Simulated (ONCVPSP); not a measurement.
# Scattering properties, ONCV potential for berkelium

```json
{
 "Element": "Bk",
 "Generator": "ONCVPSP 4.0.1",
 "Type": "optimised norm-conserving Vanderbilt (ONCV)",
 "Functional": "PBE",
 "Relativity": "scalar-relativistic",
 "Frozen core": "[Rn]",
 "Valence charge": "11",
 "Reference configuration": "5f9 7s2",
 "Partial waves": "7s: rc 3.55 bohr, ncon 3, nbas 6, qcut 2.1 1/bohr, 2 projectors, debl 0.5 Ha; p scattering state at 0.3 Ha: rc 3.55 bohr, ncon 5, nbas 8, qcut 2 1/bohr, 2 projectors, debl 0.4 Ha; d scattering state at 0.03 Ha: rc 3.50 bohr, ncon 4, nbas 8, qcut 2.9 1/bohr, 2 projectors, debl 0.3 Ha; 5f: rc 1.15 bohr, ncon 4, nbas 7, qcut 10.1 1/bohr, local",
 "Local potential": "the f channel",
 "Core correction": "Teter function, fcfact 3.5, rcfact 1.15"
}
```

In the p channel the program set the typed energies aside and used 0.050, 0.450 Ha. In the d channel the program set the typed energies aside and used -0.033, 0.267 Ha.

The phase is arctan(r·R′/R) of the radial function R(r), unwrapped; energies in Ha, scanned from -2 to 5 Ha. A pole is an energy at which the radial function vanishes at the test radius. The pseudo phase is shifted by a multiple of π to meet the all-electron one at the reference energy, and phase errors are pseudo minus all-electron; the curves can meet again beyond the range given. Levels narrower than the energy grid can be missing from the lists of poles. Where the grid stepped over a known ghost or core level, its pole and its step of π were put in at the level’s energy.

```json
{"channel": "s", "radius (bohr)": "3.61", "reference energy (Ha)": "-0.14", "poles, all-electron": "0.41, 2.86", "poles, pseudo": "0.41, 2.15, 3.83", "unbroken range about the reference energy with phases within 0.05 rad": "below 1.2", "phase error 1 Ha above the reference energy (rad)": "-0.003"}
{"channel": "p", "radius (bohr)": "3.61", "reference energy (Ha)": "0.05", "poles, all-electron": "-0.85, 1.03, 3.72", "poles, pseudo": "-1.69, -0.70, 1.04, 4.85", "unbroken range about the reference energy with phases within 0.05 rad": "-0.6 to 1.7", "phase error 1 Ha above the reference energy (rad)": "+0.002"}
{"channel": "d", "radius (bohr)": "3.55", "reference energy (Ha)": "-0.03", "poles, all-electron": "0.23, 2.10", "poles, pseudo": "-1.38, 0.23, 2.21", "unbroken range about the reference energy with phases within 0.05 rad": "-1.4 to 2.7", "phase error 1 Ha above the reference energy (rad)": "+0.030"}
{"channel": "f", "radius (bohr)": "1.17", "reference energy (Ha)": "-0.13", "poles, all-electron": "2.94", "poles, pseudo": "3.12", "unbroken range about the reference energy with phases within 0.05 rad": "the whole range", "phase error 1 Ha above the reference energy (rad)": "+0.003"}
```

Note: ghosts flagged at negative energy: s at -544.5 eV, s at -152.9 eV, p at -45.9 eV, p at -19.3 eV, d at -37.6 eV; GHOST(+) flagged for p at 561.0 eV. A true bound ghost makes a file unfit for plane-wave use.

Phases in the f channel:

```tsv
E (Ha)	all-electron	pseudo
-1.98	0.352	0.370
-1.80	0.214	0.231
-1.62	0.060	0.075
-1.44	-0.107	-0.095
-1.26	-0.278	-0.269
-1.08	-0.444	-0.437
-0.90	-0.596	-0.592
-0.72	-0.731	-0.729
-0.54	-0.847	-0.846
-0.36	-0.947	-0.946
-0.18	-1.031	-1.031
0.00	-1.102	-1.102
0.18	-1.164	-1.163
0.36	-1.216	-1.215
0.54	-1.262	-1.260
0.72	-1.302	-1.300
0.90	-1.337	-1.334
1.08	-1.368	-1.365
1.26	-1.396	-1.392
1.44	-1.422	-1.417
1.62	-1.445	-1.439
1.80	-1.466	-1.460
1.98	-1.486	-1.478
2.16	-1.504	-1.496
2.34	-1.521	-1.512
2.52	-1.537	-1.527
2.70	-1.552	-1.541
2.88	-1.566	-1.554
3.06	-1.580	-1.567
3.24	-1.593	-1.579
3.42	-1.606	-1.591
3.60	-1.619	-1.602
3.78	-1.631	-1.613
3.96	-1.643	-1.623
4.14	-1.655	-1.634
4.32	-1.667	-1.644
4.50	-1.679	-1.654
4.68	-1.692	-1.664
4.86	-1.704	-1.674
```

The ONCVPSP run behind this took 6.5 s on one thread (processor not recorded).
